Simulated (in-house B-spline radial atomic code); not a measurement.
## RPA and G0W0 on r2SCAN0: Ds4+

Configuration [Rn] 5f14 6d5 7s1, highest spin, mean-field start r2SCAN0. Computed with an all-electron radial atomic-structure program (B-spline basis): all electrons, scalar-relativistic (spin-free one-electron X2C), finite nucleus, each spin shell either full or empty, empty states to l = 9 with an (l + 1/2)⁻⁴ tail; G0W0 by contour deformation at full frequency.

The configuration is carried over from the isoelectronic series.

Without the two-electron picture change, the correlation of inner shells comes somewhat too large for so heavy an element.

RPA overbinds a lone outer s electron by self-correlation, and G0W0 tends to as well.

Command:
```bash
python run_gw.py task.json out
```
Settings (radii: box in bohr, nucleus in fm):
```
Z                        110
electrons                106
configuration            [Rn] 5f14 6d5 7s1
hamiltonian              x2c
method                   r2scan0
lmax                     9
rms_radius               6.05221
spin_polarised           True
box_radius               11.96
intervals                66
ion_configuration        [Rn] 5f14 6d5
```

Time taken, with all properties: 38 s on 1 thread of Arm Neoverse N1, on a shared host.

Energies (hartree):

| term | value |
| --- | --- |
| mean-field total | -44770.08113 |
| Hartree-Fock functional on these orbitals | -44758.66526 |
| direct second order | -11.433 |
| second-order exchange | 2.7662 |
| SOSEX correction | 2.6348 |

What is the RPA correlation energy, and what remains with SOSEX?

RPA gives -10.174 hartree (-2.61 eV per electron); RPA + SOSEX gives -7.5388, and the second-order doubles -8.6668 hartree (no singles). RPA lacks exchange-type terms and so overcorrelates at short range.

Quasi-particle levels (eV):

```csv
level,occupied,mean field,Σx - vxc,Σc,QP weight,G0W0
7s up,yes,-49.53,-2.50,?,?,?
6d up,yes,-53.85,-4.35,-0.47,0.960,-58.67
6p down,yes,-103.50,-5.61,-0.10,0.943,-109.21
6d down,no,-44.48,6.33,-3.25,0.960,-41.40
```

G0W0 = mean field + (Σx - vxc) + Σc, with Σc (partial-wave tail included) taken at the quasi-particle energy. Only the outer levels were computed. Levels of low weight are left out.

Where does G0W0 put 7s up?

At -53.59 eV, with Σc = -1.56 eV and a quasi-particle weight of 0.971.

What does it cost to remove one electron (to [Rn] 5f14 6d5) by differences of total energies, each species on its own start (correlation terms add to the Hartree-Fock functional)?

r2SCAN0 52.94 eV, Hartree-Fock functional 51.62 eV, + RPA 53.30 eV, + RPA + SOSEX 52.77 eV, + second order 53.80 eV.
